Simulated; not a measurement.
Ionisation ladder of indium, from In22+ to In43+. Each ion is in the ground configuration listed by NIST, and IE = E(next ion) - E(this ion). Method: scalar-relativistic Kohn-Sham, PBE, spin-unpolarised, spherical densities, point nucleus; computed with a radial shooting solver on a logarithmic mesh with Libxc functionals.

species	configuration	IE, Delta-SCF (eV)	-e(HOMO) (eV)	HOMO	IE, NIST (eV)	kind	error (eV)
In22+	[Ar] 3d9	1117.6	1082.6	3d	1109	theory	+8.6
In23+	[Ar] 3d8	1189.1	1153.4	3d	1181	theory	+8.1
In24+	[Ar] 3d7	1262.2	1225.7	3d	1255	theory	+7.2
In25+	[Ar] 3d6	1336.8	1299.6	3d	1328	theory	+8.8
In26+	[Ar] 3d5	1413.0	1375.0	3d	1413	theory	0.0
In27+	[Ar] 3d4	1490.6	1451.9	3d	1496	theory	-5.4
In28+	[Ar] 3d3	1569.7	1530.3	3d	1575	theory	-5.3
In29+	[Ar] 3d2	1650.2	1610.1	3d	1659	theory	-8.8
In30+	[Ar] 3d1	1732.1	1691.3	3d	1738	theory	-5.9
In31+	[Ar]	1982.3	1945.9	3p	1961	semi-emp.	+21.3
In32+	[Ne] 3s2 3p5	2056.9	2020.1	3p	2029	semi-emp.	+28.4
In33+	[Ne] 3s2 3p4	2132.1	2095.0	3p	2111	semi-emp.	+21.1
In34+	[Ne] 3s2 3p3	2207.8	2170.5	3p	2207	semi-emp.	+0.8
In35+	[Ne] 3s2 3p2	2283.9	2246.4	3p	2317	semi-emp.	-33.1
In36+	[Ne] 3s2 3p1	2360.2	2322.5	3p	2373	semi-emp.	-12.8
In37+	[Ne] 3s2	2559.8	2523.8	3s	2555	semi-emp.	+4.8
In38+	[Ne] 3s1	2632.9	2596.6	3s	2628.8	semi-emp.	+4.1
In39+	[Ne]	6198.5	6094.5	2p	6126	semi-emp.	+72.5
In40+	[He] 2s2 2p5	6411.6	6306.4	2p	6331	semi-emp.	+80.6
In41+	[He] 2s2 2p4	6626.8	6520.5	2p	6554	semi-emp.	+72.8
In42+	[He] 2s2 2p3	6843.7	6736.5	2p	6770	semi-emp.	+73.7
In43+	[He] 2s2 2p2	7062.0	6954.1	2p	7196	semi-emp.	-134.0

Reference values: NIST Atomic Spectra Database (exp. = measured, semi-emp. = semi-empirical, theory = theoretical value adopted there). Errors are taken from the NIST values before rounding. The ionisation energy per charge of the ion left behind rises most, in proportion, at In39+ ([Ne]), from 67.510 to 154.96 eV. Against the entries that are not theoretical the mean signed error is +0.4 % and the largest -1.9 %. Spin polarisation and multiplet splitting are left out, so open shells lie too high by an amount that depends on their filling. Spin-orbit splitting is averaged out at the scalar-relativistic level.

Beside tabulated values, note that spin-unpolarised runs miss the spin-polarisation part of the exchange energy of open shells.

Cost: 23 timed runs behind this took 0.04 to 0.09 s of wall time each (median 0.07 s), on one thread (processor not recorded).
